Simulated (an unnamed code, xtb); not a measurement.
Species: CdCl (charge +1, singlet). SMILES: [Cd+][Cl]

Atoms: Cd1, Cl2. Bonds: Cd1-Cl2.

Optimised bond lengths (Å) and angles (degrees) at several levels: GFN-FF with xtb; HF/def2-TZVP with the unnamed code; r2SCAN/def2-TZVP with the unnamed code; PBE0/def2-TZVP with the unnamed code; MP2/def2-TZVP with the unnamed code.

| coordinate | GFN-FF | HF/def2-TZVP | r2SCAN/def2-TZVP | PBE0/def2-TZVP | MP2/def2-TZVP |
|---|---|---|---|---|---|
| Cd1-Cl2 | 2.441 | 2.264 | 2.241 | 2.242 | 2.227 |
